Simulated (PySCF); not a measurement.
Species: W(N2)(CO)5, C5N2O5W (singlet state).
Bonds: W1–N2, W1–C4, W1–C6, W1–C8, W1–C10, W1–C12, N2–N3, C4–O5, C6–O7, C8–O9, C10–O11, C12–O13.

Level of theory: PySCF, PBE0-D3(BJ)/def2-SVP geometry optimisation, gas phase, def2 core potentials past Kr.

(1) How far are the bound atoms from W1?

(2) List the angles at W1.

(3) What is the shape at W1?

(4) What are the other bond lengths?

(5) Give some angles away from the centre.

## Answers

(1) 6 atoms: C4 2.020 Å, C10 2.069 Å, C8 2.069 Å, C12 2.071 Å, C6 2.071 Å, N2 2.147 Å. The nearest atom not counted as bound is O5, at 3.17 Å.

(2) 
```csv
angle,degrees,distance of the outer atoms (Å)
N2–W1–C4,179.8,4.17
C10–W1–C12,179.0,4.14
C6–W1–C8,179.0,4.14
N2–W1–C6,90.6,3.00
N2–W1–C10,90.5,2.99
N2–W1–C12,90.4,2.99
N2–W1–C8,90.4,2.99
C6–W1–C12,90.3,2.93
C8–W1–C10,90.0,2.93
C6–W1–C10,89.9,2.93
C8–W1–C12,89.8,2.92
C4–W1–C12,89.6,2.88
C4–W1–C6,89.5,2.88
C4–W1–C8,89.5,2.88
C4–W1–C10,89.4,2.88
```

(3) Octahedral: the three widest angles are 179.8°, 179.0° and 179.0°, the others run from 89.4° to 90.6°. The W–C distances aren't all alike: 2.020 to 2.071 Å.

(4) N2–N3 1.107 Å; C4–O5 1.146 Å; C6–O7 and 3 like bonds 1.143 Å.

(5) W1–N2–N3 179.8°, W1–C4–O5 179.8°, W1–C6–O7 178.7°.

Point group: C4v (tolerance 0.08 Å). Charge 0, singlet. PBE0-D3(BJ)/def2-SVP frequencies: not computed here.

On an Arm Neoverse V2 with one thread, no GPU, shared host with 96 logical CPUs at a one-minute load of 46, this took 3.1 min wall and 0.94 GiB of memory at its peak. This is the geometry optimisation.
